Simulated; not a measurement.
Hs4+, configuration [Rn] 5f14 6d4 (the NIST ground configuration).

Method: Dirac Kohn-Sham, LDA (Slater exchange, Perdew-Wang correlation), spin-unpolarised, spherical densities, point nucleus; open shells are shared between the two j in proportion to 2j + 1; computed with a radial shooting solver on a logarithmic mesh with Libxc functionals.

Energy parts (eV):
| part | energy |
|---|---|
| total | -1168464.72 |
| kinetic | 1631213.91 |
| electron-nucleus | -3199486.72 |
| Hartree | 417007.41 |
| exchange-correlation | -17199.32 |

Orbitals (lengths in bohr, moments of r in powers of bohr):
orbital  occ.  eigenvalue (eV)      <r>
1s1/2       2        -174413.2  0.01045
2s1/2       2        -34851.02  0.04299
2p1/2       2        -33732.60  0.03383
2p3/2       4        -24875.21  0.04656
3s1/2       2        -9260.927   0.1135
3p1/2       2        -8762.339   0.1056
3p3/2       4        -6637.692   0.1283
3d3/2       4        -5918.821   0.1095
3d5/2       6        -5540.818   0.1158
4s1/2       2        -2613.744   0.2440
4p1/2       2        -2381.266   0.2404
4p3/2       4        -1784.764   0.2825
4d3/2       4        -1439.478   0.2743
4d5/2       6        -1339.965   0.2857
4f5/2       6        -885.3267   0.2656
4f7/2       8        -856.5078   0.2709
5s1/2       2        -680.8516   0.4865
5p1/2       2        -580.9193   0.4973
5p3/2       4        -414.6435   0.5825
5d3/2       4        -273.9950   0.6224
5d5/2       6        -250.1396   0.6492
6s1/2       2        -147.9190    1.022
6p1/2       2        -114.4982    1.105
5f5/2       6         -87.8806   0.7911
5f7/2       8         -83.3626   0.8112
6p3/2       4         -83.0390    1.338
6d3/2     1.6         -46.1458    1.712
6d5/2     2.4         -43.4749    1.799

The highest occupied level is 6d5/2 at -43.475 eV. For comparison, the ionisation energy in NIST's Atomic Spectra Database is 51.2 eV (semi-empirical). In exact Kohn-Sham theory the highest level is minus the ionisation energy, but local and semilocal functionals leave it too shallow, through self-interaction and a potential that decays too fast; potentials with the right tail come closer.

Beside tabulated values, note that spin-unpolarised runs miss the spin-polarisation part of the exchange energy of open shells.

Timing: the calculation behind this took 0.31 s on one thread (processor not recorded).
